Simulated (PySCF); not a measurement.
## How methods differ on the ionisation energy of At+

At+ [Xe] 4f14 5d10 6s2 6p4 (3P) → At(2+) [Xe] 4f14 5d10 6s2 6p3 (4S), as a difference of total energies. Calculation: PySCF 2.14, in aug-cc-pwCVTZ-DK3 with one added diffuse shell each of s, d, f type (12s10p9d6f1g, 138 functions); the spin-free X2C one-electron Hamiltonian (Gaussian nucleus). Correlated levels: valence: [Xe] 4f14 5d10 frozen; valence and next inner shell: [Kr] 4d10 4f14 frozen. The calculations carry no spin-orbit coupling.

| method | ionisation energy (eV) | difference from reference (eV) |
| --- | --- | --- |
| UHF | 16.658 | -1.222 |
| LDA | 18.094 | +0.214 |
| PBE | 17.745 | -0.135 |
| PBE0 | 17.746 | -0.134 |
| r2SCAN | 17.686 | -0.194 |
| MP2 (valence) | 17.312 | -0.568 |
| SCS-MP2 (valence) | 17.380 | -0.500 |
| MP2 (valence and next inner shell) | 17.544 | -0.336 |
| SCS-MP2 (valence and next inner shell) | 17.533 | -0.347 |

Reference: 17.88 ± 0.02 eV (semi-empirical (NIST evaluation); NIST Atomic Spectra Database, ionization energies).

Spin-orbit coupling is strong in these open shells (close to jj coupling). The scalar numbers leave it out and a first-order estimate fails, so it can dominate the gap to the real levels.
